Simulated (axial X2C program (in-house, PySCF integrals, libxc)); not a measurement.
Photoelectron levels of CnH⁻ by EOM-IP-CCSD

Computed with an in-house all-electron X2C program for linear molecules (integrals from PySCF): two-component X2C with atomic mean-field Coulomb and Gaunt terms, Gaussian nuclei, basis Cn dyall-acv3z, H dyall-av3z with contracted cores.

R = 1.603 Å (0.920 times 1.742 Å, the PBE0 minimum at charge -1 for the lowest determinant).

Vertical detachment energies of CnH⁻ to the states of CnH:

| Ω of CnH | vertical detachment energy (eV) | above lowest (cm⁻¹) | ionised spinor | one-hole weight |
| --- | --- | --- | --- | --- |
| 1/2 | 1.369 | 0 | 44% Cn pσ, 19% Cn pπ, 12% H sσ | 0.95 |
| 5/2 | 5.483 | 33183 | 99% Cn dδ | 0.92 |
| 3/2 | 5.538 | 33628 | 74% Cn dπ, 21% Cn dδ | 0.92 |

This point took 13 s on 1 thread of Intel(R) Xeon(R) Processor @ 2.30GHz, on a shared host.

Reference electrons by ω block (each with its −ω partner): 1/2: 30, 3/2: 17, 5/2: 8, 7/2: 2. 14 electrons of CnH⁻ correlated (inner shells frozen), 94 natural virtual spinors (a truncated set); levels can be off by some tenths of an eV. Roots sought by Ω: (1/2: 4, 3/2: 3, 5/2: 1); rows need 60 % one-particle weight and stop where some Ω has no more roots. Missing are any skipped roots, higher Ω and states of a further excitation; these come out far too high here and may in truth be low or lowest. T1 of the reference 0.015 (Lee–Taylor). Number of frozen shells: Cn 6 s, 5 p, 3 d, 2 f; H none.
